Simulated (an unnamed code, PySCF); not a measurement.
C6H16Ge (SMILES CC[CH2][Ge]([CH3])([CH3])[CH3]), singlet, at a GFN2-xTB geometry, with bond 22-7 at 1.8 times its length. Base run: CASSCF(4,5)/STO-3G (PySCF).

Input for PySCF:
```python
from pyscf import gto, scf, mcscf
import numpy

mol = gto.Mole()
mol.atom = '''
    C     3.621349    0.070053    0.266057
    C     2.167173   -0.328299    0.488743
    C     1.214330    0.514795   -0.348079
    Ge   -0.711872    0.034671   -0.095417
    C    -1.021054   -1.861962   -0.607770
    C    -1.239902    0.285984    1.805462
    C    -1.829682    1.212768   -1.245377
    H     3.775483    1.113343    0.534596
    H     3.894672   -0.056474   -0.779702
    H     4.286372   -0.542430    0.871518
    H     1.919980   -0.213079    1.546711
    H     2.039147   -1.382674    0.232662
    H     1.467869    0.407117   -1.404084
    H     1.349518    1.568702   -0.099034
    H    -0.692142   -2.046526   -1.626140
    H    -2.077386   -2.106007   -0.544660
    H    -0.480815   -2.535480    0.050667
    H    -1.033133    1.300216    2.133948
    H    -0.698660   -0.397388    2.452829
    H    -2.302108    0.099592    1.933347
    H    -1.570367    1.090610   -2.292716
    H    -3.724959    0.783130   -1.034845
    H    -1.689196    2.256889   -0.982393
'''
mol.basis = 'sto-3g'
mol.charge = 0
mol.spin = 0
mol.verbose = 4
mol.build()

mf = scf.RHF(mol)
mf.kernel()
mc = mcscf.CASSCF(mf, 5, 4)
mc.fix_spin_(ss=0.0)
mc.kernel()
occ = numpy.linalg.eigvalsh(mc.fcisolver.make_rdm1(mc.ci, mc.ncas, mc.nelecas))[::-1]
ss = mc.fcisolver.spin_square(mc.ci, mc.ncas, mc.nelecas)[0]
print('natural occupations', occ.round(4), ' <S^2>', round(ss, 4))
```

Programs used: unnamed code, PySCF; a row that names a program was run with it.

Variants of this job, named by their change:

```json
[
 {"change": "base", "ΔE vs base (mEh)": "0.000", "natural occupations": "1.98 1.72 0.28 0.02 0.00", "<S^2> of the state": "0.00", "outcome": "converged"},
 {"change": "fix_spin_ = off", "ΔE vs base (mEh)": "0.000", "natural occupations": "1.98 1.72 0.28 0.02 0.00", "<S^2> of the state": "0.00", "outcome": "converged"},
 {"change": "conv_tol = 1e-5", "ΔE vs base (mEh)": "0.002", "natural occupations": "1.98 1.72 0.28 0.02 0.00", "<S^2> of the state": "0.00", "outcome": "converged"},
 {"change": "active space = 6 electrons, 7 orbitals", "ΔE vs base (mEh)": "[?]", "natural occupations": "[?]", "<S^2> of the state": "0.00", "outcome": "converged"},
 {"change": "code = unnamed", "ΔE vs base (mEh)": "[?]", "natural occupations": "-", "<S^2> of the state": "-", "outcome": "converged"},
 {"change": "active space = 6 electrons, 5 orbitals", "ΔE vs base (mEh)": "0.197", "natural occupations": "2.00 1.98 1.73 0.27 0.02", "<S^2> of the state": "0.00", "outcome": "converged"},
 {"change": "active space = 8 electrons, 6 orbitals", "ΔE vs base (mEh)": "-0.171", "natural occupations": "2.00 2.00 1.98 1.73 0.27 0.02", "<S^2> of the state": "0.00", "outcome": "converged"},
 {"change": "correction = SC-NEVPT2", "ΔE vs base (mEh)": "-332.3", "natural occupations": "1.98 1.72 0.28 0.02 0.00", "<S^2> of the state": "0.00", "outcome": "converged"},
 {"change": "code = unnamed; correction = SC-NEVPT2, all electrons", "ΔE vs base (mEh)": "-332.2", "natural occupations": "-", "<S^2> of the state": "-", "outcome": "converged"},
 {"change": "active space = 10 electrons, 9 orbitals", "ΔE vs base (mEh)": "-", "natural occupations": "-", "<S^2> of the state": "-", "outcome": "not converged"},
 {"change": "state_average = 2 states", "ΔE vs base (mEh)": "0.671", "natural occupations": "-", "<S^2> of the state": "-", "outcome": "converged"}
]
```

**Question.** Fill in the missing entries.

**Answer.** 
- active space = 6 electrons, 7 orbitals, ΔE vs base (mEh): -12.940
- active space = 6 electrons, 7 orbitals, natural occupations: 1.98 1.98 1.73 0.27 0.02 0.02 0.00
- code = unnamed, ΔE vs base (mEh): -3.430

Active orbitals are taken around the Fermi level unless the row says otherwise; CASSCF can end in different local minima, and two programs can end on different orbitals. State-averaged rows give the lowest state.

The unnamed code warned in this series: other orbitals give a lower active-space energy.
